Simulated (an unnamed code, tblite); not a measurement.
Cost and result up the ladder for Al(NMe3)2H3 (C6H21AlN2) (30 atoms). The state is a singlet with charge 0. Geometry: PBE-D4/def2-SVP.

```xyz
30

Al    0.001    0.000    0.000
N     0.638    0.714    2.008
C     0.353   -0.351    2.981
C     2.078    1.002    1.953
C    -0.128    1.929    2.323
H     0.648   -0.052    4.014
H     0.907   -1.265    2.693
H    -0.729   -0.582    2.963
H     2.623    0.083    1.664
H     2.266    1.773    1.182
H     2.462    1.363    2.936
H     0.067    2.694    1.547
H    -1.209    1.691    2.313
H     0.149    2.340    3.322
N    -0.637   -0.714   -2.008
C    -1.216   -2.056   -1.851
C    -1.637    0.229   -2.530
C     0.549   -0.753   -2.876
H    -1.555   -2.473   -2.829
H    -2.078   -2.003   -1.159
H    -0.458   -2.731   -1.410
H    -2.494    0.277   -1.831
H    -1.187    1.239   -2.595
H    -2.001   -0.077   -3.539
H     0.992    0.260   -2.934
H     1.301   -1.436   -2.435
H     0.293   -1.102   -3.904
H    -1.537   -0.145    0.540
H     1.033   -1.264    0.122
H     0.506    1.409   -0.661
```

The unnamed code on 4 threads of Arm Neoverse V2 on a shared host; xTB runs through tblite. Times are rough, summed over both states, and most runs start from the orbitals of an earlier one. PBE0-D4/def2-TZVP serves as the yardstick here, not as an exact answer. The other state is a doublet.

The xTB rows come from tblite. HOMO above LUMO, or a gap near zero within one spin, warns that the state may not be the lowest or that an electron is smeared out.

Raw xTB energies of ions are shifted by several eV.

```json
{"level": "GFN2-xTB", "functions": "62", "wall time": "–", "vertical IE (eV)": "12.13", "difference from PBE0-D4/def2-TZVP (eV)": "3.70", "remarks": "–"}
{"level": "GFN1-xTB", "functions": "83", "wall time": "–", "vertical IE (eV)": "13.04", "difference from PBE0-D4/def2-TZVP (eV)": "4.61", "remarks": "–"}
{"level": "PBE-D4/def2-TZVP", "functions": "411", "wall time": "26 s", "vertical IE (eV)": "7.98", "difference from PBE0-D4/def2-TZVP (eV)": "-0.45", "remarks": "gap within one spin near zero (+1 doublet)"}
{"level": "PBE0-D4/def2-TZVP (with forces)", "functions": "411", "wall time": "87 s", "vertical IE (eV)": "8.43", "difference from PBE0-D4/def2-TZVP (eV)": "0.00", "remarks": "–"}
```
